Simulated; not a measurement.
Species: neutral moscovium. Configuration: [Rn] 5f14 6d10 7s2 7p3 (a chosen configuration; the ground configuration is not known).

All-electron calculation, Dirac Kohn-Sham, exchange-only B88, spin-unpolarised, spherical densities, point nucleus; open shells fill j = l - 1/2 first. Program: a radial shooting solver on a logarithmic mesh with Libxc functionals.

Energy parts (hartree):
total: -51218.9900
kinetic: 78346.5160
electron-nucleus: -146821.8841
Hartree: 18000.2736
exchange: -743.8955

Orbitals (lengths in bohr, moments of r in powers of bohr; <r^-3> diverges for s and p1/2):
\begin{tabular}{lrrrrrr}
orbital & occ. & eigenvalue (hartree) & <1/r> & <r^-3> & <r^4> & small-component weight \\ \hline
1s1/2 & 2 & -7651.719 & 209.4 & - & 5.047e-08 & 2.25e-01 \\
2s1/2 & 2 & -1577.221 & 56.60 & - & 5.931e-06 & 5.60e-02 \\
2p1/2 & 2 & -1527.156 & 56.01 & - & 3.090e-06 & 5.61e-02 \\
2p3/2 & 4 & -1058.147 & 29.68 & 82200 & 0.00001039 & 4.11e-02 \\
3s1/2 & 2 & -424.8519 & 19.40 & - & 0.0002174 & 1.96e-02 \\
3p1/2 & 2 & -403.1158 & 19.15 & - & 0.0001764 & 1.96e-02 \\
3p3/2 & 4 & -289.0206 & 12.14 & 22650 & 0.0004219 & 1.51e-02 \\
3d3/2 & 4 & -259.7075 & 12.04 & 4111 & 0.0002520 & 1.50e-02 \\
3d5/2 & 6 & -241.1328 & 11.09 & 2666 & 0.0003116 & 1.41e-02 \\
4s1/2 & 2 & -123.0309 & 8.135 & - & 0.004087 & 7.69e-03 \\
4p1/2 & 2 & -112.8559 & 7.964 & - & 0.003958 & 7.56e-03 \\
4p3/2 & 4 & -80.05127 & 5.595 & 6725 & 0.008333 & 5.85e-03 \\
4d3/2 & 4 & -65.70598 & 5.427 & 1201 & 0.007806 & 5.61e-03 \\
4d5/2 & 6 & -60.63404 & 5.088 & 748.7 & 0.009269 & 5.28e-03 \\
4f5/2 & 6 & -41.84650 & 4.879 & 205.5 & 0.007414 & 4.92e-03 \\
4f7/2 & 8 & -40.34115 & 4.754 & 185.0 & 0.008028 & 4.78e-03 \\
5s1/2 & 2 & -32.84909 & 3.736 & - & 0.05810 & 2.96e-03 \\
5p1/2 & 2 & -28.35443 & 3.599 & - & 0.06354 & 2.83e-03 \\
5p3/2 & 4 & -18.77369 & 2.685 & 1958 & 0.1318 & 2.13e-03 \\
5d3/2 & 4 & -12.66280 & 2.486 & 318.9 & 0.1697 & 1.88e-03 \\
5d5/2 & 6 & -11.34986 & 2.346 & 194.5 & 0.2028 & 1.75e-03 \\
6s1/2 & 2 & -6.39797 & 1.677 & - & 0.9404 & 9.24e-04 \\
6p1/2 & 2 & -4.74401 & 1.553 & - & 1.233 & 8.18e-04 \\
5f5/2 & 6 & -4.07872 & 1.996 & 41.07 & 0.3902 & 1.32e-03 \\
5f7/2 & 8 & -3.78757 & 1.943 & 36.34 & 0.4295 & 1.27e-03 \\
6p3/2 & 4 & -2.61031 & 1.163 & 407.8 & 3.028 & 5.39e-04 \\
6d3/2 & 4 & -0.78469 & 0.9134 & 45.25 & 8.881 & 3.40e-04 \\
6d5/2 & 6 & -0.60613 & 0.8446 & 25.65 & 12.30 & 2.95e-04 \\
7s1/2 & 2 & -0.59424 & 0.6292 & - & 36.16 & 1.61e-04 \\
7p1/2 & 2 & -0.24178 & 0.5002 & - & 102.0 & 9.97e-05 \\
7p3/2 & 1 & -0.07295 & 0.3156 & 22.68 & 733.4 & 3.69e-05 \\
\end{tabular}

The highest occupied level is 7p3/2 at -1.985 eV. Summed over all electrons, <r^2> = 94.80 bohr^2, which gives a Langevin (diamagnetic) susceptibility term of -75.1 x 10^-6 cm^3/mol.

Cost: the run behind this needed 0.25 s of wall time on one thread (processor not recorded).
